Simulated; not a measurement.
Reactions of ClFOSW, SMILES `[O]=[W]([F])(=[S])[Cl]`.

Program: an electronic-structure code. Geometries: PBE0-D4/def2-TZVP. ΔE: electronic, gas phase. CCSD(T)/CBS adds triple-zeta CCSD(T) − MP2 to the extrapolated MP2 energy (def2 sets, frozen cores). This one scheme is used for every species. DFT in def2-TZVPP. B3LYP here is the variant with VWN-RPA as its local correlation; programs differ in this. Elements past krypton have def2 core potentials. For Ge, Mg, Sn, W outer-core shells are correlated without core-valence functions, which leaves a few kJ/mol of doubt a bond. Scalar relativity is left out up to krypton. Each species was taken in one conformer, which may not be the lowest.

```tsv
reaction	revPBE-D4 (kJ/mol)	ωB97M-V (kJ/mol)	HF/CBS(def2) (kJ/mol)	B3LYP-D4 (kJ/mol)	CCSD(T)/CBS(def2) (kJ/mol)
`[O]=[W]([F])(=[S])[Cl]` + H₂O → `[O]=[W]([OH])([F])=[S]` + HCl	20	14	10	17	24
`[O]=[W]([F])(=[S])[Cl]` + HCl → `[O]=[W](=[S])([Cl])[Cl]` + H–F	-4	1	6	-2	-15
`[O]=[W]([F])(=[S])[Cl]` + NH₃ → `[NH2][W](=[O])(=[S])[Cl]` + H–F	35	35	39	35	23
`[O]=[W]([F])(=[S])[Cl]` + H₂O → `[O]=[W]([OH])(=[S])[Cl]` + H–F	17	16	18	17	11
`[O]=[W]([F])(=[S])[Cl]` + H–F → `[O]=[W]([F])([F])=[S]` + HCl	2	-2	-7	1	13
`[O]=[W]([F])(=[S])[Cl]` + CH₄ → `[CH3][W](=[O])(=[S])[Cl]` + H–F	132	129	135	134	114
`[O]=[W]([F])(=[S])[Cl]` + `[NH2][Mg][F]` → `[NH2][W](=[O])([F])=[S]` + `[F][Mg][Cl]`	-100	-109	-131	-105	-105
`[O]=[W]([F])(=[S])[Cl]` + NH₃ → `[NH2][W](=[O])([F])=[S]` + HCl	38	33	32	36	36
`[O]=[W]([F])(=[S])[Cl]` + `C[O][Sn][S]C` → `C[O][W](=[O])([F])=[S]` + `C[S][Sn][Cl]`	-79	-85	-103	-87	-79
`[O]=[W]([F])(=[S])[Cl]` + `C[N](C)[Ge][OH]` → `[O]=[W]([OH])(=[S])[Cl]` + `C[N](C)[Ge][F]`	-28	-34	-39	-33	-34
```

Largest T1 diagnostic: 0.023, for `[O]=[W]([OH])([F])=[S]`.

Wall times of runs on species here (2 to 12 atoms): revPBE-D4/def2-TZVPP single point (20 runs), 0.15 to 9.6 s each; B3LYP-D4/def2-TZVPP single point (20 runs), 0.25 to 14 s each; wB97M-V/def2-TZVPP single point (20 runs), 0.55 to 36 s each; PBE0-D4/def2-TZVP vibrational analysis (18 runs), 0.8 s to 3.5 min each. They ran on 2 to 4 threads of various AMD EPYC, Arm Neoverse and Intel Xeon processors (where recorded). Some hosts were shared, so the times are rough. The program was a development build.
